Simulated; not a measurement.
Reactions of ClGeH6NSi, SMILES `Cl[SiH2][NH][GeH3]`.

Gas-phase electronic energies from the program, PBE0-D4/def2-TZVP geometries. CBS: MP2 limit from def2 TZ/QZ plus the TZ coupled-cluster correction, frozen cores. For Ge outer-core shells are correlated without core-valence functions, which leaves a few kJ/mol of doubt a bond. Scalar relativity is left out up to krypton. One conformer a species, not always the lowest.

Question: Order these by ΔE at CCSD(T)/CBS, lowest first. (Best estimate.)
A. `Cl[SiH2][NH][GeH3]` + `O[SiH2]O` → `O[SiH2]O[SiH2]Cl` + `[NH2][GeH3]`
B. `Cl[SiH2][NH][GeH3]` + `BCC=O` → `BC(C=O)[SiH2]Cl` + `[NH2][GeH3]`
C. `Cl[SiH2][NH][GeH3]` + `S[SiH](Cl)Cl` → `Cl[SiH2]S[SiH](Cl)Cl` + `[NH2][GeH3]`

Answer: A (-0.45 eV), C (+0.13 eV), B (+0.65 eV).

Largest T1 diagnostic: 0.014, for `BCC=O`.

Wall-clock times of runs on species here: PBE0-D4/def2-TZVP vibrational analysis (6 runs), 27 s to 2.3 min each. They ran on 2 to 4 threads of Arm Neoverse V1 or Arm Neoverse V2 (where recorded). Some shared hosts; development build.
